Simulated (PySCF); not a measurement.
C8H17P.
Geometry (GFN2-xTB, Å), atoms numbered from 1 in this order:
```xyz
26
C8H17P angstrom
C     -1.8852   -1.2009    0.1049
C     -1.2209    0.1755    0.1815
C     -1.8234    1.0769   -0.9018
C     -1.5013    0.7854    1.5594
C      0.3047    0.1251   -0.0244
C      0.8349   -0.4869   -1.3337
P      2.2711   -1.3182   -0.4544
C      3.4592    0.1081   -0.4400
C      1.1317   -0.7566    0.9287
H     -1.5029   -1.8700    0.8712
H     -2.9576   -1.0981    0.2567
H     -1.7292   -1.6647   -0.8656
H     -2.8985    1.1693   -0.7641
H     -1.3869    2.0728   -0.8596
H     -1.6395    0.6650   -1.8913
H     -1.0842    0.1628    2.3475
H     -2.5730    0.8740    1.7242
H     -1.0604    1.7774    1.6375
H      0.6586    1.1579    0.0523
H      0.1694   -1.2397   -1.7534
H      1.1001    0.2207   -2.1185
H      4.2006   -0.0643    0.3388
H      3.9725    0.1418   -1.3999
H      2.9588    1.0570   -0.2616
H      1.6084   -0.2417    1.7622
H      0.5720   -1.6061    1.3166
```

NICS = −σ at a ghost point: NICS(0) at the centroid of the ring atoms, NICS(1) 1 Å to either side along the normal of their mean plane, zz for the tensor component along that normal. Level: GIAO PBE0/pcSseg-1 (PySCF, non-relativistic, gas phase) on the GFN2-xTB geometry, one conformer.

Ring bond lengths (Å), with Mayer bond orders in brackets: C5–C6 1.539 (0.99), C6–P7 1.878 (0.97), P7–C9 1.878 (0.97), C9–C5 1.539 (0.99).

Problem. What do the NICS probes read (ppm)?

Solution. 
```csv
ring,type,NICS(0),"NICS(1), two faces","NICS(1)zz, two faces",rms pucker (Å),"centre to ring atoms, mean (Å)"
C5–C6–P7–C9,4-membered ring with P; formal bonds all single,1.0,0.6 / -1.0,6.5 / 6.4,0.10,1.20
```

Problem. What can be read from them?

Solution. 
- C5–C6–P7–C9: mean NICS(1)zz 6.5 ppm, deshielded. C5, C6, C9 have four or more neighbours, so the value isn't read as a sign of a π ring current.

Problem. How shielded are the nuclei of the rings and their hydrogens (means over atoms taken as equivalent)?

Solution. 
| atoms | environment | σ isotropic (ppm) | principal values of the symmetric part, first atom (ppm) |
| --- | --- | --- | --- |
| C5 | four-membered-ring carbon | 138.5 | 111.9, 146.8, 156.8 |
| C6 (×2) | sp3 carbon bound to phosphorus | 164.2 | 148.1, 166.2, 178.3 |
| P7 | phosphine phosphorus | 369.7 | 274.6, 398.4, 436.0 |
| H19 | methine hydrogen | 28.73 | 25.0, 29.0, 32.2 |
| H20 (×2) | methylene hydrogen | 29.75 | 25.8, 30.6, 32.9 |
| H21 (×2) | methylene hydrogen | 30.40 | 26.1, 28.7, 36.4 |

Time and hardware: the PBE0/pcSseg-1 NMR shielding run behind this (26 atoms in its input) needed 2.7 min (wall time) on one thread (processor not recorded).
